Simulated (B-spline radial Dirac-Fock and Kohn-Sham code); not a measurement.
# Th: input and output of one calculation

ΔSCF core binding energies without Breit or QED terms, calculated with an atomic code on a B-spline grid.

Input (task.json):

```json
{"items": [{"Z": 90, "q": 0, "cfg": [[1, 0, 2], [2, 0, 2], [2, 1, 6], [3, 0, 2], [3, 1, 6], [3, 2, 10], [4, 0, 2], [4, 1, 6], [4, 2, 10], [4, 3, 14], [5, 0, 2], [5, 1, 6], [5, 2, 10], [6, 0, 2], [6, 1, 6], [6, 2, 2], [7, 0, 2]], "A": 232, "rrms": 5.7848, "do": "settings", "holes": ["K", "L3", "M5"],
  "settings": [{"rel": "dirac", "method": "b88,", "nuc": "fermi", "radius_factor": 1.0, "rmax": 45.0, "h": 0.3, "order": 9, "points": 10, "c_factor": 1.0, "maxit": 60, "damp": 0.8, "ndamp": 3, "tol": 1e-08}]}]}
```

Command: `python xray2_run.py task.json out`

Ground-state iterations:

```
iter   energy (Ha)        error
   1   -26516.05635517  3.71e+00
   2   -26517.72851284  1.74e-01
   3   -26518.07921124  1.31e-01
   4   -26518.27516114  9.86e-02
   5   -26517.68587571  8.63e-02
   6   -26518.34739486  5.12e-02
   7   -26518.47564462  1.78e-02
   8   -26518.48869077  2.03e-03
   9   -26518.48890916  1.04e-03
  10   -26518.48896762  2.01e-04
  11   -26518.48897014  5.05e-06
  12   -26518.48897014  1.80e-06
  13   -26518.48897014  1.05e-07
```

The ground state converged in 13 iterations, with total energy -26518.48897 Ha, virial ratio 1.82679 and highest orbital energy -2.13 eV. ΔSCF binding energies: K (1s) 110417.7 eV, L3 (2p3/2) 16307.3 eV, M5 (3d5/2) 3319.8 eV.
